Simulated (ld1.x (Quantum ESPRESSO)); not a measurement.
**Varying the ultrasoft potential for iodine (I)**

Base potential:

* Element: iodine
* Generator: ld1.x (Quantum ESPRESSO) 7.5
* Type: ultrasoft
* Functional: PBE
* Relativity: scalar-relativistic
* Frozen core: [Ar] 3d10
* Valence charge: 25
* Reference configuration: 4s2 4p6 4d10 5s2 5p4.5 (charge +0.5)
* Partial waves: 4s (bound): rcut 0.95, rcutus 1.00 bohr; 5s (bound): rcut 0.95, rcutus 1.00 bohr; 4p (bound): rcut 1.05, rcutus 1.20 bohr; 5p (bound): rcut 1.05, rcutus 1.20 bohr; 4d (bound): rcut 1.20, rcutus 1.45 bohr; 4d channel at -3.6 Ry: rcut 1.20, rcutus 1.45 bohr
* Local potential: all-electron potential smoothed inside 0.90 bohr (lloc = -2)
* Core correction: none
* Augmentation charge: built from norm-conserving waves at rcut, not smoothed further

All-electron outer shells of the reference configuration (PBE, scalar-relativistic, ld1.x):

```tsv
shell	level (eV)	outermost node (bohr)	outermost maximum (bohr)
3p	-863.98	0.13	0.28
3d	-610.59	–	0.23
4s	-185.20	0.37	0.68
4p	-132.17	0.37	0.72
4d	-54.87	0.35	0.78
5s	-21.70	0.88	1.70
5p	-11.09	0.96	2.00
```

Cutoffs, loose and tight: the cutoffs (Ry, on a coarse ladder) from which the occupation-weighted sum of valence levels, in a spherical-Bessel basis at the reference potential, stays within 10 and 1 mRy of its value at 400 Ry. They do not see the model core or the augmentation charge, which bear on the density cutoff. Test errors are all-electron minus pseudo excitation energies from the reference, over the configurations 4s2 4p6 4d10 5s2 5p5; 4s2 4p6 4d10 5s2 5p4; 4s2 4p6 4d10 5s2 5p3; 4s2 4p6 4d10 5s2 5p2; 4s2 4p6 4d10 5s2 5p5.3; 4s1 4p6 4d10 5s2 5p5; 4s2 4p6 4d9 5s2 5p5. A dash means not determined; rows that change the core or the reference have their own tests.

Cutoffs are not given where the Bessel-basis levels miss the radial ones by over 6 mRy, ghosts where they miss by over 20 mRy; a channel whose overlap is not positive is not tested.

| change | outcome | cutoff, loose | cutoff, tight | bound ghosts | largest test error (meV) |
| --- | --- | --- | --- | --- | --- |
| base | generated, misses its reference levels by 7.85 eV | – | – | not determined | -9154 |
| all radii scaled by about 0.76 (s 0.76, p 0.92, d 1.10 bohr, rcut 0.72/0.80/0.92); local potential all-electron potential smoothed inside 0.68 bohr (lloc = -2) | generated | 160 Ry | 300 Ry | none | -70 |
| all radii scaled by about 0.90 (s 0.90, p 1.08, d 1.30 bohr, rcut 0.86/0.94/1.08); local potential all-electron potential smoothed inside 0.82 bohr (lloc = -2) | generated, misses its reference levels by 6.61 eV | – | – | not determined | -7854 |
| all radii scaled by about 1.27 (s 1.26, p 1.52, d 1.84 bohr, rcut 1.20/1.32/1.52); local potential all-electron potential smoothed inside 1.14 bohr (lloc = -2) | failed: chargeps: negative rho | – | – | – | – |
| all radii scaled by about 1.38 (s 1.38, p 1.66, d 2.00 bohr, rcut 1.32/1.46/1.66); local potential all-electron potential smoothed inside 1.24 bohr (lloc = -2) | failed: chargeps: negative rho | – | – | – | – |

Q: What comes out with this change to the base: all radii scaled by about 1.14 (s 1.14, p 1.36, d 1.66 bohr, rcut 1.08/1.20/1.36); local potential all-electron potential smoothed inside 1.02 bohr (lloc = -2)?

A: outcome: failed: run_pseudo: Errors in PS-KS equation. Cause: the pseudo-atom solver did not find the valence states with the expected number of nodes, which is the usual sign of a ghost state.

Reading the sweep of the scale of all radii (base = 1) (base included, trends over the rows without a ghost): The generation fails at 1.14, 1.27, 1.38.

Timing: 6 timed runs behind this (3 unconverged or failed) lasted 0.95 to 16 s of wall time each (median 1.9 s), on one thread (processor not recorded).
